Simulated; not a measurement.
Gas-phase electronic energies from the program, PBE0-D4/def2-TZVP geometries. CBS: MP2 limit from def2 TZ/QZ plus the TZ coupled-cluster correction, frozen cores. This one scheme is used for every species. Functionals use def2-TZVPP. Elements past krypton have def2 core potentials. For Ga, In outer-core shells are correlated without core-valence functions, which leaves a few kJ/mol of doubt a bond. Scalar relativity is left out up to krypton. One conformer a species, not always the lowest.

Consider the ligand exchange at a Ga–C bond: `[OH][GaH][CH2][AlH2]` + `[NH2][InH2]` → `[OH][GaH][NH][InH2]` + `[CH3][AlH2]`.

| level | ΔE (kcal/mol) |
| --- | --- |
| PBE0-D4 | -8.7 |
| PBE | -8.4 |
| HF/def2-TZVPP | -11.7 |
| MP2/def2-TZVPP | -11.4 |
| CCSD/def2-TZVPP | -10.8 |
| HF/def2-QZVPP | -11.8 |
| MP2/CBS(def2) | -10.7 |
| CCSD/CBS(def2) | -10.2 |

Problem. What does CCSD(T)/CBS give? (Estimate.)

Solution. The calculation gave: -10.2 kcal/mol. The listed levels differ from it by 1.5, 1.8, -1.5, -1.2, -0.6, -1.6, -0.5, 0.0 kcal/mol.

Largest T1 diagnostic among the species: 0.016.

CCSD(T)/CBS has its own doubt, a few kJ/mol and more with outer-core shells, so smaller differences from it don't rank the levels.

Wall-clock times of runs on species here (6 to 10 atoms): PBE0-D4/def2-TZVPP single point (4 runs), 1.2 to 5 s each on 2 to 4 threads; CCSD(T)/def2-QZVPP single point, 6.2 min on 2 threads. They ran on Arm Neoverse N1 or Arm Neoverse V1 (where recorded). Some hosts were shared, so the times are rough. The program was a development build.
